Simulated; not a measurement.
Reactions of CH$_{8}$FNSi$_{2}$, SMILES `C[SiH](F)N[SiH3]`.

Gas-phase electronic energies from the program, PBE0-D4/def2-TZVP geometries. CBS: MP2 limit from def2 TZ/QZ plus the TZ coupled-cluster correction, frozen cores. This one scheme is used for every species. Elements past krypton have def2 core potentials. For K, Se, Sn outer-core shells are correlated without core-valence functions, which leaves a few kJ/mol of doubt a bond. Scalar relativity is left out up to krypton. Each species was taken in one conformer, which may not be the lowest.

Task: Order these by ΔE at CCSD(T)/CBS, lowest first. (Estimate.)
A. `C[SiH](F)N[SiH3]` + H₂Se → `C[SiH](F)[SeH]` + `N[SiH3]`
B. `C[SiH](F)N[SiH3]` + `[OH][AlH2]` → `C[SiH](F)[O][AlH2]` + `N[SiH3]`
C. `C[SiH](F)N[SiH3]` + `[OH][K]` → `C[O][K]` + `F[SiH2]N[SiH3]`
D. `C[SiH](F)N[SiH3]` + `N[SiH](Cl)Cl` → `C[SiH](F)N[SiH](Cl)Cl` + `N[SiH3]`
E. `C[SiH](F)N[SiH3]` + `C[O][SnH2][OH]` → `CO[SiH](C)F` + `[OH][SnH2][NH][SiH3]`
F. `C[SiH](F)N[SiH3]` + `Cl[SiH]1CC1` → `F[SiH2]N[SiH3]` + `C[C@H]1C[Si@H]1Cl`

Result: B (-57.1 kJ/mol), E (-34.0 kJ/mol), D (+2.3 kJ/mol), A (+12.4 kJ/mol), F (+48.8 kJ/mol), C (+107.6 kJ/mol).

Largest T1 diagnostic: 0.014, for `C[O][SnH2][OH]`.

Wall-clock times of runs on species here: PBE0-D4/def2-TZVP vibrational analysis (10 runs), 4.5 s to 2.8 min each. They ran on 2 to 4 threads of various AMD EPYC and Arm Neoverse processors (where recorded), plus one NVIDIA H100 GPU for one of the runs. Some shared hosts and GPUs; development build.
